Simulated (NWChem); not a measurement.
Species: AlNH₃Cl₂F; SMILES of its parts N.[F][Al]([Cl])[Cl]

```xyz
8

Al     0.2147     0.2274     0.0000
F      1.3551     1.4492     0.0000
Cl    -0.8379    -0.0709    -1.8103
Cl    -0.8379    -0.0709     1.8103
N      1.4449    -1.3630     0.0000
H      0.9250    -2.2429     0.0000
H      2.0481    -1.3626    -0.8257
H      2.0481    -1.3626     0.8257
```
Atoms are numbered in this order, from 1.

This is a stationary point of PBE0/def2-SVP (NWChem), point group Cs. 

Question: Is it a minimum? If not, what does it relax to?

Answer: No. It has an imaginary frequency of 110i cm⁻¹. Following that mode (on a finer grid) lowers the energy by 0.6 kcal/mol and ends, with real frequencies alone, at point group Cs:
```xyz
8

Al     0.1892     0.2308     0.0163
F      1.3312     1.4291     0.2608
Cl    -0.6653     0.1366    -1.9185
Cl    -1.0613    -0.2173     1.6649
N      1.4215    -1.3570    -0.0043
H      1.1907    -2.0142     0.7435
H      1.3720    -1.8523    -0.8969
H      2.3840    -1.0405     0.1333
```
